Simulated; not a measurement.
The lawrencium ion Lr+, configuration [Xe] 4f14 5d10 5f14 6s1 6p6 7s2 6f1 (not the ground configuration). Method: Dirac Kohn-Sham, PBE, spin-unpolarised, spherical densities, point nucleus; open shells fill j = l - 1/2 first; computed with a radial shooting solver on a logarithmic mesh with Libxc functionals.

Radial electron density D(r) = 4 pi r^2 rho(r):

| r (bohr) | D(r) (e/bohr) |
|---|---|
| 0.000689 | 29.44 |
| 0.0009719 | 43.65 |
| 0.001382 | 63.69 |
| 0.001949 | 88.99 |
| 0.00275 | 118.5 |
| 0.003879 | 147.7 |
| 0.005471 | 168.3 |
| 0.007717 | 171.8 |
| 0.01097 | 158.2 |
| 0.01548 | 147.8 |
| 0.02183 | 166.3 |
| 0.0308 | 200.2 |
| 0.04344 | 194.8 |
| 0.06128 | 167.6 |
| 0.08714 | 195.8 |
| 0.1229 | 185.4 |
| 0.1734 | 135.3 |
| 0.2446 | 155.0 |
| 0.345 | 96.48 |
| 0.4866 | 56.99 |
| 0.6919 | 51.01 |
| 0.976 | 28.02 |
| 1.377 | 12.81 |
| 1.942 | 4.246 |
| 2.739 | 1.437 |
| 3.895 | 0.4630 |
| 5.494 | 0.1551 |
| 7.75 | 0.1413 |
| 10.93 | 0.06569 |
| 15.42 | 0.007903 |
| 21.75 | 0.0001536 |

D(r) has 6 maxima, at r = 0.00690, 0.0353, 0.101, 0.243, 0.553, 6.93 bohr, and minima at 0.0152, 0.0623, 0.175, 0.494, 6.29 bohr, inside which lie 2.14, 10.72, 30.24, 63.70, 101.30 electrons.

Cost: the calculation behind this took 0.27 s on one thread (processor not recorded).
